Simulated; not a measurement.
The numbers below are computed, except where a source is named.
At LXII, 24 electrons, occupied as [Ar] 3d6.

Code: a radial shooting solver on a logarithmic mesh with Libxc functionals. Model: scalar-relativistic Kohn-Sham, PBE, spin-polarised, spherical densities, finite nucleus; open shells are filled with parallel spins first (spin-orbit coupling, left out, can overturn this in heavy ions); Fermi nuclear charge, rms radius 5.5391 fm.

Energy parts (Ry):
part                       energy
total                 -38549.9598
kinetic                44879.7719
electron-nucleus      -88142.7789
Hartree                 5222.4495
exchange-correlation    -509.4022

Orbitals (lengths in bohr, moments of r in powers of bohr; r(max) is where P^2 peaks):
orbital,occ.,eigenvalue (Ry),<r^2>,r(max)
1s up,1,-7354.417,0.0003252,0.009302
1s down,1,-7354.398,0.0003252,0.009302
2s up,1,-1580.038,0.004868,0.05423
2s down,1,-1578.448,0.004861,0.05420
2p up,3,-1390.377,0.004187,0.04544
2p down,3,-1389.063,0.004179,0.04541
3s up,1,-587.5682,0.02918,0.1499
3s down,1,-585.6870,0.02926,0.1500
3p up,3,-532.8978,0.02982,0.1498
3p down,3,-531.0351,0.02992,0.1499
3d up,5,-485.3876,0.02391,0.1206
3d down,1,-483.0354,0.02403,0.1209

The highest occupied level is 3d down at -6572.0 eV. Summed over all electrons, <r^2> = 0.4167 bohr^2, which gives a Langevin (diamagnetic) susceptibility term of -0.33 x 10^-6 cm^3/mol. The electron density at the nucleus is 3.786e+06 e/bohr^3 (large components only). For comparison, the ionisation energy in NIST's Atomic Spectra Database is 6604 eV (theoretical). In exact Kohn-Sham theory the highest level is minus the ionisation energy, but local and semilocal functionals leave it too shallow, through self-interaction and a potential that decays too fast; potentials with the right tail come closer. The density falls to 0.001 e/bohr^3 at r = 0.53 bohr.

Cost: the run behind this took 0.18 s on one thread (processor not recorded).
